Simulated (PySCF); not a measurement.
## At(2+): excitation energy

At(2+) [Xe] 4f14 5d10 6s2 6p3 (4S) → At(2+) [Xe] 4f14 5d10 6s1 6p4 (4P), as a difference of total energies. All numbers are calculated (PySCF 2.14, scalar relativity by spin-free X2C-1e, in x2c-QZVPPall (16s10p9d6f1g, 142 functions)). Correlated levels: valence: [Xe] 4f14 5d10 frozen; valence and next inner shell: [Kr] 4d10 4f14 frozen. The calculations carry no spin-orbit coupling.

```csv
method,excitation energy (eV)
UHF,13.638
LDA,14.195
PBE,14.049
PBE0,14.002
MP2 (valence),13.467
SCS-MP2 (valence),13.432
MP2 (valence and next inner shell),13.984
SCS-MP2 (valence and next inner shell),13.845
```

Estimate what ROHF gives.

13.706 eV, closest to UHF among the rows shown.

Estimate what r2SCAN gives.

13.970 eV, closest to MP2 (valence and next inner shell) among the rows shown.

Spin-orbit coupling is strong in these open shells (close to jj coupling). The scalar numbers leave it out and a first-order estimate fails, so it can dominate the gap to the real levels.
